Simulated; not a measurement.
Reactions of C₂H₅GeN (`NC#[C][GeH3]`).

Calculated with an electronic-structure code (gas phase, PBE0-D4/def2-TZVP geometries, no zero-point term in ΔE). CBS: MP2 limit from def2 TZ/QZ plus the TZ coupled-cluster correction, frozen cores. This one scheme is used for every species. Functionals use def2-TZVPP. For Ge outer-core shells are correlated without core-valence functions, which leaves a few kJ/mol of doubt a bond. Scalar relativity is left out up to krypton. One conformer a species, not always the lowest.

```csv
reaction,CCSD(T)/CBS(def2) (kJ/mol)
`NC#[C][GeH3]` + NH₃ → `NC#CN` + GeH₄,?
`NC#[C][GeH3]` + `BN` → `[NH2][GeH3]` + `BC#CN`,88
`NC#[C][GeH3]` + H₂S → `[SH][GeH3]` + `C#CN`,-20
`NC#[C][GeH3]` + `[SiH3][SiH2][SiH2][SiH2][GeH2][SiH3]` → `[SiH3][GeH2][SiH2][SiH2][GeH3]` + `NC#C[SiH2][SiH3]`,-29
`NC#[C][GeH3]` + `CCO` → `CC[O][GeH3]` + `C#CN`,-1
`NC#[C][GeH3]` + H–F → `FC#[C][GeH3]` + NH₃,84
`NC#[C][GeH3]` + `CN[SiH3]` → `[SiH3]N[CH2][GeH3]` + `C#CN`,?
`NC#[C][GeH3]` + `OCC[SiH2]O` → `O[SiH2][CH2][GeH3]` + `NC#CCO`,24
`NC#[C][GeH3]` + `CCN` → `CC[NH][GeH3]` + `C#CN`,22
`NC#[C][GeH3]` + `BC[SiH3]` → `B[CH]([SiH3])[GeH3]` + `C#CN`,?
```

Q: Fill in the missing values. (An estimate is asked.)

A: the program gave: `NC#[C][GeH3]` + NH₃ → `NC#CN` + GeH₄: +93.9 kJ/mol; `NC#[C][GeH3]` + `CN[SiH3]` → `[SiH3]N[CH2][GeH3]` + `C#CN`: +42.8 kJ/mol; `NC#[C][GeH3]` + `BC[SiH3]` → `B[CH]([SiH3])[GeH3]` + `C#CN`: +15.9 kJ/mol.

Largest T1 diagnostic: 0.015, for `BC#CN`.

Wall-clock times of runs on species here: PBE0-D4/def2-TZVP vibrational analysis (22 runs), 1.2 s to 4.9 min each. They ran on 2 to 4 threads of various AMD EPYC, Arm Neoverse and Intel Xeon processors (where recorded), plus one NVIDIA H100 GPU for one of the runs. Some shared hosts and GPUs; development build.
